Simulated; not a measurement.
`FC1=CCC1(F)F`, charge 0, multiplicity 1.

Task: Give a relaxed structure at PBE0-D4/def2-TZVP. (An estimate is asked.)

Result: Computed: 
```xyz
10

F    -0.119    0.974    2.201
C    -0.177    0.416    1.014
C    -1.133   -0.164    0.299
C    -0.205   -0.452   -0.871
C     0.893    0.228   -0.020
F     1.930   -0.562    0.329
F     1.423    1.352   -0.545
H    -2.181   -0.368    0.463
H    -0.005   -1.506   -1.073
H    -0.427    0.081   -1.797
```
Point group Cs.
This is one stationary point; other conformers may exist.

Wall-clock time of a run on this molecule: PBE0-D4/def2-TZVP vibrational analysis, 2.9 min. It ran on 4 threads of Arm Neoverse V1. Shared host; development build.
